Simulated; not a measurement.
All-electron atom: Pu+ in [Rn] 5f6 7s1.

All-electron calculation, scalar-relativistic Kohn-Sham, r2SCAN, spin-polarised, spherical densities, finite nucleus; open shells are filled with parallel spins first (spin-orbit coupling, left out, can overturn this in heavy ions); meta-GGA in the generalised Kohn-Sham scheme; Fermi nuclear charge, rms radius 5.8948 fm. Program: a radial shooting solver on a logarithmic mesh with Libxc functionals.

Energy parts (eV):
part                       energy
total                  -804168.32
kinetic                 953082.88
electron-nucleus      -2041985.77
Hartree                 298097.99
exchange-correlation    -13363.42

Orbitals (lengths in bohr, moments of r in powers of bohr; <r^-3> diverges for s and p1/2):
orbital,occ.,eigenvalue (eV),<r>,<r^-3>
1s up,1,-122315.8,0.01322,-
1s down,1,-122315.8,0.01322,-
2s up,1,-23100.83,0.05548,-
2s down,1,-23100.84,0.05548,-
2p up,3,-19056.22,0.05199,52100
2p down,3,-19056.23,0.05199,52100
3s up,1,-5891.747,0.1431,-
3s down,1,-5890.924,0.1431,-
3p up,3,-4770.863,0.1478,12770
3p down,3,-4770.004,0.1478,12770
3d up,5,-3825.116,0.1347,1387
3d down,5,-3824.468,0.1347,1387
4s up,1,-1531.662,0.3092,-
4s down,1,-1531.261,0.3093,-
4p up,3,-1164.463,0.3336,3397
4p down,3,-1164.198,0.3337,3394
4d up,5,-803.3012,0.3460,338.3
4d down,5,-802.9770,0.3460,338.0
4f up,7,-425.3535,0.3406,76.12
4f down,7,-424.6655,0.3405,76.09
5s up,1,-347.8663,0.6426,-
5s down,1,-345.4836,0.6403,-
5p up,3,-234.0733,0.7236,806.3
5p down,3,-230.6753,0.7203,818.8
5d up,5,-115.4164,0.8460,66.23
5d down,5,-111.0763,0.8422,67.47
5f up,6,-9.2129,1.381,6.594
5f down,0,-4.8003,1.471,6.275
6s up,1,-57.4771,1.418,-
6s down,1,-53.5771,1.442,-
6p up,3,-30.1827,1.762,127.7
6p down,3,-27.3750,1.794,118.8
7s up,1,-9.4182,3.750,-

The highest occupied level is 5f up at -9.213 eV. The electron density at the nucleus is 8.022e+06 e/bohr^3 (large components only). Summed over all electrons, <r^2> = 73.27 bohr^2, which gives a Langevin (diamagnetic) susceptibility term of -58 x 10^-6 cm^3/mol.

The run behind this took 0.27 s on one thread (processor not recorded).
